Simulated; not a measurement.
Isoelectronic series with 37 electrons, each ion in its NIST ground configuration. Method: scalar-relativistic Kohn-Sham, PBE, spin-polarised, spherical densities, point nucleus; open shells are filled with parallel spins first (spin-orbit coupling, left out, can overturn this in heavy ions); computed with a radial shooting solver on a logarithmic mesh with Libxc functionals. Total energies (hartree) and orbital eigenvalues (hartree) (* marks an orbital that is empty in some or all of the ions):

ion    configuration  E (hartree)     5s up*   4d down*      4d up    4p down      4p up
Np56+       [Kr] 4d1  -26323.4263  -87.26355  -122.8113  -122.9774  -135.7564  -135.9228
Pu57+       [Kr] 4d1  -27010.2511  -90.30796  -126.8767  -127.0454  -140.2119  -140.3808
Am58+       [Kr] 4d1  -27709.2396  -93.41617  -131.0088  -131.1800  -144.7447  -144.9162
Cm59+       [Kr] 4d1  -28420.6367  -96.58927  -135.2077  -135.3815  -149.3554  -149.5294
Bk60+       [Kr] 4d1  -29144.7007  -99.82843  -139.4736  -139.6500  -154.0443  -154.2209
Cf61+       [Kr] 4d1  -29881.7051  -103.1349  -143.8065  -143.9855  -158.8119  -158.9911
Es62+       [Kr] 4d1  -30631.9394  -106.5098  -148.2067  -148.3883  -163.6587  -163.8405
Fm63+       [Kr] 4d1  -31395.7107  -109.9548  -152.6741  -152.8583  -168.5851  -168.7695
Md64+       [Kr] 4d1  -32173.3453  -113.4711  -157.2090  -157.3959  -173.5916  -173.7786
No65+       [Kr] 4d1  -32965.1905  -117.0603  -161.8115  -162.0009  -178.6787  -178.8683
Lr66+       [Kr] 4d1  -33771.6168  -120.7241  -166.4816  -166.6737  -183.8468  -184.0390
Rf67+       [Kr] 4d1  -34593.0197  -124.4641  -171.2195  -171.4143  -189.0964  -189.2914
Db68+       [Kr] 4d1  -35429.8229  -128.2824  -176.0254  -176.2228  -194.4281  -194.6257
Sg69+       [Kr] 4d1  -36282.4811  -132.1808  -180.8993  -181.0995  -199.8424  -200.0427
Bh70+       [Kr] 4d1  -37151.4833  -136.1614  -185.8414  -186.0442  -205.3397  -205.5427
Hs71+       [Kr] 4d1  -38037.3568  -140.2266  -190.8517  -191.0574  -210.9205  -211.1263

Cost: 16 timed runs behind this took 0.29 to 5.5 s of wall time each (median 0.3 s), on one thread of Arm Neoverse N1. The hosts were shared with other jobs, which can slow a run.
